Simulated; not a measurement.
The numbers below are computed, except where a source is named.
Species: Cn. Configuration: [Rn] 5f14 6d10 7s2 (a chosen configuration; the ground configuration is not known). Level of theory: scalar-relativistic Kohn-Sham, PBEsol, spin-polarised, spherical densities, finite nucleus; Fermi nuclear charge, rms radius 6.07 fm (estimated from 0.836 A^(1/3) + 0.57 fm); hard spherical wall at 8 bohr (a radial shooting solver on a logarithmic mesh with Libxc functionals).

Normalised radial functions P(r) = r R(r), r in bohr:

```
   r/bohr * 7p (the largest magnitude, 0.562, reaches the edge; | marks zero)
 0.002477                             *
 0.003384                             *
 0.004587                             |*
 0.006266                             |*
 0.008561                             |*
   0.0117                             | *
  0.01598                             | *
  0.02183                             |  *
  0.02982                             | *
  0.04041                             |*
  0.05521                           * |
  0.07543                          *  |
    0.103                          *  |
   0.1408                             |*
   0.1923                             |    *
   0.2627                             | *
   0.3561                        *    |
   0.4865                       *     |
   0.6646                             |   *
    0.908                             |          *
     1.24                             |    *
    1.695                    *        |
    2.315       *                     |
    3.138  *                          |
    4.286     *                       |
    5.856              *              |
        8                             *
```

7p (empty): eigenvalue -0.328 eV, 5 radial nodes at r = 0.0453, 0.128, 0.285, 0.600, 1.41 bohr, <r> = 3.80 bohr, 90 % of the charge inside 5.54 bohr.

Cost: the calculation behind this took 0.4 s of wall time on one thread (processor not recorded).
